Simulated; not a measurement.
Compare A (`F[SiH2]C(F)[SiH3]`) with its isomer B (`FC(F)[SiH2][SiH3]`).

Isolated molecules relaxed with PBE0-D4/def2-TZVP; ΔE leaves out vibrations. CCSD(T)/CBS adds triple-zeta CCSD(T) − MP2 to the extrapolated MP2 energy (def2 sets, frozen cores). Functionals use def2-TZVPP. One conformer a species, not always the lowest.

(1) Which is lower in electronic energy at CCSD(T)/CBS, and by how much? (An estimate is asked.)

(2) Give E(B) − E(A) in kcal/mol with HF/def2-TZVPP, PBE-D4, CCSD(T)/def2-TZVPP, PBE0-D4, ωB97M-V, MP2/def2-TZVPP, B2PLYP. (Estimate.)

Largest T1 diagnostic: 0.013.

Results:

(1) Computed: A, by 42.8 kcal/mol.

(2) Computed: HF/def2-TZVPP 43.2, PBE-D4 35.1, CCSD(T)/def2-TZVPP 41.3, PBE0-D4 37.0, ωB97M-V 41.8, MP2/def2-TZVPP 44.7, B2PLYP 42.0. None reverses the order clearly.

From PBE to PBE0 (25 % exact exchange), in def2-TZVPP and without D4, E(B) − E(A) moves by +2.0 kcal/mol.

Wall times of runs on species here (11 atoms): PBE-D4/def2-TZVPP single point (2 runs), 2.6 to 2.7 s each; CCSD(T)/def2-TZVPP single point (2 runs), 2.9 to 3.3 min each. They ran on 4 threads of Arm Neoverse V1. The hosts were shared, so the times are rough. The program was a development build.
